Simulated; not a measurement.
Reactions of `C[CH2][AlH][O][SiH3]`.

Program: an electronic-structure code. Geometries: PBE0-D4/def2-TZVP. ΔE: electronic, gas phase. CCSD(T)/CBS adds triple-zeta CCSD(T) − MP2 to the extrapolated MP2 energy (def2 sets, frozen cores). This one scheme is used for every species, atoms too. Functionals use def2-TZVPP. B3LYP here is the variant with VWN-RPA as its local correlation; programs differ in this. No spin–orbit coupling; open shells (•) take unrestricted orbitals. Spin–orbit coupling would lower the free atoms: a little for Al, C, O, Si. def2 core potentials past Kr. Bonds to In, Se are less sure, by a few kJ/mol each and by 10 to 20 or more in all where they break to atoms, as the def2 sets lack core-valence functions. Scalar relativity is left out up to krypton. One conformer a species, not always the lowest.

```csv
reaction,CCSD(T)/CBS(def2) (kJ/mol)
`C[CH2][AlH][O][SiH3]` + `C=C=C[SiH3]` → `[SiH3]C=C=C[SiH3]` + `C[CH2][AlH][OH]`,95
`C[CH2][AlH][O][SiH3]` + `[NH2][AlH][NH2]` → `C[NH][AlH][NH2]` + `[CH3][AlH][O][SiH3]`,28
`C[CH2][AlH][O][SiH3]` + acetylene → `C#[C][AlH][CH2]C` + silanol,?
`C[CH2][AlH][O][SiH3]` + `[SeH][InH2]` → `C[CH2][AlH][SeH]` + `[SiH3][O][InH2]`,?
`C[CH2][AlH][O][SiH3]` + `OC(O)O[SiH3]` → `[SiH3][O][AlH][O][SiH3]` + `CCC(O)O`,-190
`C[CH2][AlH][O][SiH3]` + `CNCS` → `CNCS[SiH3]` + `C[CH2][AlH][OH]`,43
`C[CH2][AlH][O][SiH3]` → `C[CH2][AlH][OH]` + `[SiH2]`,346
`C[CH2][AlH][O][SiH3]` + H–F → `[F][AlH][O][SiH3]` + ethane,-202
`C[CH2][AlH][O][SiH3]` + `B[SeH]` → `B[Se]CC` + `[AlH2][O][SiH3]`,25
`C[CH2][AlH][O][SiH3]` → Al• + 2 C• + 9 H• + O• + Si•,?
```

Task: Fill in the missing values. (Best estimate.)

Result: The calculation gave: `C[CH2][AlH][O][SiH3]` + acetylene → `C#[C][AlH][CH2]C` + silanol: +101.3 kJ/mol; `C[CH2][AlH][O][SiH3]` + `[SeH][InH2]` → `C[CH2][AlH][SeH]` + `[SiH3][O][InH2]`: +91.5 kJ/mol; `C[CH2][AlH][O][SiH3]` → Al• + 2 C• + 9 H• + O• + Si•: +5022.6 kJ/mol.

Largest T1 diagnostic: 0.018, for Al•.

Wall-clock times of runs on species here (2 to 14 atoms): PBE0-D4/def2-TZVPP single point (25 runs), 0.15 to 6 s each on 2 to 4 threads; PBE0-D4/def2-TZVP relaxation (25 runs), 0.76 s to 3 min each on 2 to 4 threads; CCSD(T)/def2-TZVPP single point (25 runs), 0.25 s to 8.8 min each on 2 to 4 threads, plus one NVIDIA H100 GPU for one of the runs; PBE0-D4/def2-TZVP vibrational analysis (20 runs), 0.9 s to 3.8 min each on 2 to 4 threads. They ran on various AMD EPYC, Arm Neoverse and Intel Xeon processors (where recorded). Some hosts and some GPUs were shared, so the times are rough. The program was a development build.
